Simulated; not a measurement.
`C[SiH2][GeH2][SH]` + PH₃ → `C[SiH2][GeH2][PH2]` + H₂S  (ligand exchange at a Ge–S bond)

Program: an electronic-structure code. Geometries: PBE0-D4/def2-TZVP. ΔE: electronic, gas phase. CCSD(T)/CBS adds triple-zeta CCSD(T) − MP2 to the extrapolated MP2 energy (def2 sets, frozen cores). This one scheme is used for every species. DFT in def2-TZVPP. B3LYP here is the variant with VWN-RPA as its local correlation; programs differ in this. For Ge outer-core shells are correlated without core-valence functions, which leaves a few kJ/mol of doubt a bond. Scalar relativity is left out up to krypton. Each species was taken in one conformer, which may not be the lowest.

```csv
level,ΔE (kJ/mol),difference from CCSD(T)/CBS
PBE-D4,18.1,-1.7
r2SCAN-D4,20.8,1.0
PBE0-D4,18.9,-0.9
B3LYP-D4,21.9,2.1
ωB97X-V,22.6,2.8
ωB97M-V,22.6,2.8
B2PLYP,23.2,3.4
PBE,19.1,-0.7
r2SCAN,21.2,1.4
PBE0,19.9,0.1
B3LYP,23.5,3.7
HF/def2-TZVPP,30.3,10.5
MP2/def2-TZVPP,21.4,1.6
SCS-MP2/def2-TZVPP,23.5,3.7
CCSD/def2-TZVPP,21.1,1.3
CCSD(T)/def2-TZVPP,20.4,0.6
HF/def2-QZVPP,30.1,10.3
MP2/def2-QZVPP,21.0,1.2
SCS-MP2/def2-QZVPP,23.3,3.5
HF/CBS(def2),30.1,10.3
MP2/CBS(def2),20.8,1.0
CCSD/CBS(def2),20.6,0.8
CCSD(T)/CBS,19.8,0
```

Largest T1 diagnostic among the species: 0.013.

In def2-TZVPP, CCSD(T) changes the Hartree–Fock value by −9.9 kJ/mol (the triples alone add −0.8 kJ/mol) and MP2 changes it by −8.9 kJ/mol.

CCSD(T)/CBS has its own doubt, a few kJ/mol and more with outer-core shells, so smaller differences from it don't rank the levels.

Wall-clock times of runs on species here (3 to 13 atoms): B97M-V/def2-TZVPP single point (2 runs), 0.55 to 2.4 s each on 2 threads; CCSD(T)/def2-TZVPP single point (4 runs), 0.3 s to 12 min each on 2 to 4 threads. They ran on AMD EPYC or Arm Neoverse V1 (where recorded). Some hosts were shared, so the times are rough. The program was a development build.
